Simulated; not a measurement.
Q: Predict a relaxed structure of Al(NMe3)Et3 (C9H24AlN), charge 0, singlet, at PBE-D4/def2-SVP.

A: 
```xyz
35

Al    0.383   -0.010   -0.138
N    -1.691   -0.403    0.185
C    -1.964   -1.812   -0.171
C    -2.019   -0.171    1.608
C    -2.482    0.502   -0.675
H    -3.032   -2.067    0.013
H    -1.324   -2.476    0.441
H    -1.726   -1.980   -1.237
H    -1.422   -0.853    2.241
H    -1.768    0.871    1.882
H    -3.102   -0.348    1.798
H    -2.273    1.552   -0.399
H    -2.191    0.354   -1.732
H    -3.572    0.303   -0.565
C     1.243   -0.962    1.407
C     2.769   -1.076    1.227
H     0.818   -1.985    1.544
H     1.028   -0.429    2.363
H     3.281   -1.582    2.076
H     3.033   -1.648    0.311
H     3.246   -0.078    1.121
C     0.557    1.988   -0.110
C     0.155    2.778    1.144
H     0.082    2.436   -1.014
H     1.650    2.138   -0.288
H     0.478    3.843    1.125
H    -0.949    2.803    1.291
H     0.582    2.333    2.070
C     0.692   -0.812   -1.955
C     1.971   -0.281   -2.631
H    -0.175   -0.619   -2.632
H     0.752   -1.923   -1.875
H     2.157   -0.723   -3.635
H     1.934    0.822   -2.769
H     2.877   -0.488   -2.021
```
 This is one stationary point.

Run time: the PBE-D4/def2-SVP relaxation behind this (35 atoms in its input) needed 41 s of wall time on 4 threads of Arm Neoverse V1. Launch command: `dft run in.yaml --threads 4 --pin off --events-out ev --progress --plain --max-ram 6963MiB`. The host was shared, so the time is rough. The program was a development build.
